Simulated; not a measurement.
The numbers below are computed, except where a source is named.
Th3+, 87 electrons, occupied as [Rn] 5f1 (the NIST ground configuration).

Level of theory: scalar-relativistic Kohn-Sham, PBE, spin-polarised, spherical densities, finite nucleus; open shells are filled with parallel spins first (spin-orbit coupling, left out, can overturn this in heavy ions); Fermi nuclear charge, rms radius 5.7848 fm (a radial shooting solver on a logarithmic mesh with Libxc functionals).

Energy parts (Ry):
part                        energy
total                  -52864.3128
kinetic                 61550.8054
electron-nucleus      -133139.3068
Hartree                 19629.9873
exchange-correlation     -905.7986

Orbitals (lengths in bohr, moments of r in powers of bohr; r(max) is where P^2 peaks):
orbital  occ.  eigenvalue (Ry)   <1/r>    r(max)      <r^2>      <r>
1s up       1        -8079.581   117.9  0.008453  0.0002786  0.01410
1s down     1        -8079.581   117.9  0.008453  0.0002786  0.01410
2s up       1        -1499.503   27.78   0.04996   0.004174  0.05924
2s down     1        -1499.503   27.78   0.04996   0.004174  0.05924
2p up       3        -1256.009   23.49   0.04243   0.003689  0.05487
2p down     3        -1256.009   23.49   0.04243   0.003689  0.05487
3s up       1        -376.8194   10.26    0.1412    0.02673   0.1528
3s down     1        -376.8142   10.26    0.1412    0.02673   0.1528
3p up       3        -308.7886   9.045    0.1434    0.02843   0.1565
3p down     3        -308.7832   9.045    0.1434    0.02843   0.1565
3d up       5        -247.5406   8.413    0.1171    0.02364   0.1422
3d down     5        -247.5365   8.413    0.1171    0.02364   0.1422
4s up       1        -95.71184   4.469    0.3150     0.1242   0.3318
4s down     1        -95.70838   4.468    0.3150     0.1242   0.3318
4p up       3        -73.45459   3.953    0.3356     0.1442   0.3565
4p down     3        -73.45174   3.953    0.3356     0.1442   0.3565
4d up       5        -50.30138   3.570    0.3390     0.1581   0.3707
4d down     5        -50.29836   3.570    0.3390     0.1581   0.3707
4f up       7        -25.51161   3.221    0.2963     0.1610   0.3702
4f down     7        -25.50669   3.221    0.2963     0.1610   0.3702
5s up       1        -22.09716   1.992    0.6601     0.5445   0.6981
5s down     1        -22.07932   1.993    0.6600     0.5439   0.6977
5p up       3        -15.32434   1.722    0.7330     0.6930   0.7859
5p down     3        -15.29923   1.723    0.7327     0.6921   0.7854
5d up       5         -8.02086   1.415    0.8353     0.9879   0.9325
5d down     5         -7.98644   1.416    0.8347     0.9860   0.9315
5f up       1         -1.68726  0.8398     1.166      3.010    1.575
5f down     0         -1.64715  0.8371     1.165      3.049    1.583
6s up       1         -4.80365  0.8498     1.420      2.653    1.543
6s down     1         -4.76016  0.8486     1.421      2.660    1.545
6p up       3         -3.16774  0.6887     1.687      3.898    1.867
6p down     3         -3.13089  0.6865     1.689      3.920    1.872

The highest occupied level is 5f up at -22.956 eV. The density falls to 0.001 e/bohr^3 at r = 3.67 bohr. Summed over all electrons, <r^2> = 52.33 bohr^2, which gives a Langevin (diamagnetic) susceptibility term of -41.4 x 10^-6 cm^3/mol. The electron density at the nucleus is 5.728e+06 e/bohr^3 (large components only).

Time and hardware: the run behind this took 0.3 s of wall time on one thread (processor not recorded).
